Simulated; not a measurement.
All-electron atom: the fermium ion Fm18+ in [Hg] 5f1.75 6p0.25 (fractional occupations, a model configuration). Calculated with a radial shooting solver on a logarithmic mesh with Libxc functionals: Dirac Kohn-Sham, SOGGA, spin-unpolarised, spherical densities, finite nucleus; open shells fill j = l - 1/2 first; Fermi nuclear charge, rms radius 5.89 fm (estimated from 0.836 A^(1/3) + 0.57 fm).

Normalised radial functions P(r) = r R(r) (large component), r in bohr:

| r | 5d5/2 | 5f5/2 |
|---|---|---|
| 0.002365 | 0.0003 | 0.0000 |
| 0.003129 | 0.0006 | 0.0000 |
| 0.004173 | 0.0014 | 0.0000 |
| 0.005521 | 0.0031 | 0.0000 |
| 0.007306 | 0.0066 | 0.0001 |
| 0.009744 | 0.0140 | 0.0003 |
| 0.01289 | 0.0285 | 0.0009 |
| 0.01706 | 0.0563 | 0.0023 |
| 0.02275 | 0.1082 | 0.0060 |
| 0.0301 | 0.1924 | 0.0148 |
| 0.03983 | 0.3158 | 0.0349 |
| 0.0527 | 0.4640 | 0.0777 |
| 0.07029 | 0.5811 | 0.1630 |
| 0.093 | 0.5469 | 0.3027 |
| 0.1231 | 0.2515 | 0.4929 |
| 0.1641 | -0.2986 | 0.6770 |
| 0.2172 | -0.7663 | 0.7097 |
| 0.2873 | -0.7087 | 0.4497 |
| 0.3832 | 0.0593 | -0.1459 |
| 0.5071 | 1.0085 | -0.8269 |
| 0.6709 | 1.4168 | -1.2401 |
| 0.8877 | 1.0816 | -1.1561 |
| 1.184 | 0.4716 | -0.6954 |
| 1.567 | 0.1140 | -0.2592 |
| 2.073 | 0.0129 | -0.0518 |
| 2.765 | 0.0005 | -0.0041 |
| 3.658 | 0.0000 | -0.0001 |

5d5/2: eigenvalue -491.47 eV, 2 radial nodes at r = 0.142, 0.377 bohr, <r> = 0.708 bohr, 90 % of the charge inside 1.01 bohr. 5f5/2: eigenvalue -351.06 eV, 1 radial node at r = 0.361 bohr, <r> = 0.802 bohr, 90 % of the charge inside 1.17 bohr.

Cost: the calculation behind this took 0.25 s of wall time on one thread of Arm Neoverse N1. The host was shared with other jobs.
